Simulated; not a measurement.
Program: an electronic-structure code.

Input:

```yaml
accuracy: low
crystal:
  lattice:
    - [8.051748, 0.0, 0.0]
    - [0.0, 8.051748, 0.0]
    - [0.0, 0.0, 8.051748]
  atoms:
    - { symbol: C, position: [0.78556969, 0.72494557, 0.26650785] }
    - { symbol: C, position: [0.63941728, 0.62399465, 0.29661009] }
    - { symbol: "N", position: [0.52001682, 0.55279021, 0.32593639] }
    - { symbol: H, position: [0.79148289, 0.8344747, 0.34297857] }
    - { symbol: H, position: [0.89925076, 0.65836062, 0.31369408] }
    - { symbol: H, position: [0.81543542, 0.74477267, 0.12518426] }
    - { symbol: C, position: [0.17828575, 0.08458043, 0.87687789] }
    - { symbol: C, position: [0.25701888, 0.00268031, 1.01604215] }
    - { symbol: "N", position: [0.32838255, -0.04335691, 1.13250392] }
    - { symbol: H, position: [0.19663981, 0.21778778, 0.88497705] }
    - { symbol: H, position: [0.2194616, 0.03209858, 0.75835235] }
    - { symbol: H, position: [0.03766747, 0.05703969, 0.88843849] }
    - { symbol: C, position: [0.65906389, 0.37189438, 0.91497792] }
    - { symbol: C, position: [0.82452817, 0.3759725, 0.98614762] }
    - { symbol: "N", position: [0.96353726, 0.37949221, 1.02892332] }
    - { symbol: H, position: [0.57807783, 0.30976966, 1.00136941] }
    - { symbol: H, position: [0.60379078, 0.49621143, 0.88972606] }
    - { symbol: H, position: [0.66532473, 0.29298409, 0.80437677] }
    - { symbol: C, position: [0.07338872, 0.22745165, 0.44030101] }
    - { symbol: C, position: [0.21947471, 0.28055157, 0.53820632] }
    - { symbol: "N", position: [0.34071217, 0.31294102, 0.6086913] }
    - { symbol: H, position: [0.06496637, 0.29634854, 0.31867754] }
    - { symbol: H, position: [0.1051127, 0.09736362, 0.40277526] }
    - { symbol: H, position: [-0.04629625, 0.23321844, 0.50998106] }
    - { symbol: C, position: [0.61971756, 0.13526991, 0.37152032] }
    - { symbol: C, position: [0.60332703, 0.0546419, 0.53062718] }
    - { symbol: "N", position: [0.56297529, -0.0044938, 0.65436046] }
    - { symbol: H, position: [0.56124401, 0.25890972, 0.38194082] }
    - { symbol: H, position: [0.75173833, 0.11876642, 0.32163478] }
    - { symbol: H, position: [0.54224476, 0.06989139, 0.27868813] }
    - { symbol: C, position: [0.27090807, 0.65009919, 0.79318261] }
    - { symbol: C, position: [0.11115257, 0.709706, 0.72826985] }
    - { symbol: "N", position: [-0.00751735, 0.77049301, 0.67105383] }
    - { symbol: H, position: [0.24341481, 0.60075621, 0.92080141] }
    - { symbol: H, position: [0.3285528, 0.56759029, 0.70320506] }
    - { symbol: H, position: [0.35706068, 0.75650681, 0.78841381] }
basis:
  ecutwfc: 420.0
kpoints:
  mp_grid: { grid: [1, 1, 1] }
hamiltonian:
  xc: pbe
  dispersion: d3bj
scf:
  occupations: { method: fermi_dirac, width: 0.05 }
  lower_state_search: "off"
  max_iter: 58
md:
  timestep: 0.5
  n_steps: 25
  ensemble: nvt_nose_hoover
  temperature: 100000.0
  initial_velocities: maxwell_boltzmann
  seed: 713663
  nose_hoover: { tau: 50.0, chain_length: 3 }
```

Launched with:

```bash
$ dft run input.yaml --threads 1 --pin off --max-ram 3072MiB --backend cpu --events-out ev --progress --plain --runs-dir out
```

Task: What happens when this is run, and what is wrong with the input?

Result: The starting temperature is far beyond what bonds survive. The program accepted the input, but its numbers aren't properties of this system. The run went to its last step.

```
md step     0: t =     0.00 fs  T = 100000.0 K  F+E_penalty+E_count = -5601.17519747 eV  E_kin = 452.409996 eV  conserved = -5148.76520120 eV  (10 SCF iters)
[... lines left out ...]
```

Time and hardware: the PBE-D3(BJ) dynamics run behind this (36 atoms in its input) took 2 min of wall time on one thread of Arm Neoverse V2, with a peak memory of 0.47 GiB. The host was shared, so the time is rough. The program was a development build.
